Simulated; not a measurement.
Values are calculated unless marked as measured or tabulated.
Cm II, 95 electrons, occupied as [Rn] 5f7 7s2. Level of theory: Dirac Kohn-Sham, LDA (Slater exchange, Perdew-Wang correlation), spin-unpolarised, spherical densities, point nucleus; open shells fill j = l - 1/2 first (a radial shooting solver on a logarithmic mesh with Libxc functionals).

Unscreened Slater integrals over Kohn-Sham orbitals (eV). Large and small components are both included.

| integral | value |
|---|---|
| F0(7s1/2,7s1/2) | 7.0907 |
| F0(7s1/2,5f7/2) | 8.9058 |
| G3(7s1/2,5f7/2) | 0.58102 |
| F0(7s1/2,5f5/2) | 8.9316 |
| G3(7s1/2,5f5/2) | 0.54374 |
| F0(7s1/2,6p3/2) | 8.5849 |
| G1(7s1/2,6p3/2) | 1.0960 |
| F0(5f7/2,5f7/2) | 19.958 |
| F2(5f7/2,5f7/2) | 9.7833 |
| F4(5f7/2,5f7/2) | 6.3426 |
| F6(5f7/2,5f7/2) | 4.6402 |
| F0(5f7/2,5f5/2) | 20.253 |
| F2(5f7/2,5f5/2) | 9.9400 |
| F4(5f7/2,5f5/2) | 6.4493 |
| G2(5f7/2,5f5/2) | 9.9265 |
| G4(5f7/2,5f5/2) | 6.4422 |
| G6(5f7/2,5f5/2) | 4.7154 |
| F0(5f7/2,6p3/2) | 15.822 |
| F2(5f7/2,6p3/2) | 6.9295 |
| G2(5f7/2,6p3/2) | 4.5793 |
| G4(5f7/2,6p3/2) | 3.3637 |
| F0(5f5/2,5f5/2) | 20.560 |
| F2(5f5/2,5f5/2) | 10.111 |
| F4(5f5/2,5f5/2) | 6.5676 |
| F0(5f5/2,6p3/2) | 15.955 |
| F2(5f5/2,6p3/2) | 6.8785 |
| G2(5f5/2,6p3/2) | 4.4016 |
| G4(5f5/2,6p3/2) | 3.2556 |
| F0(6p3/2,6p3/2) | 14.016 |
| F2(6p3/2,6p3/2) | 7.6447 |

Time and hardware: the calculation behind this took 0.3 s of wall time on one thread (processor not recorded).
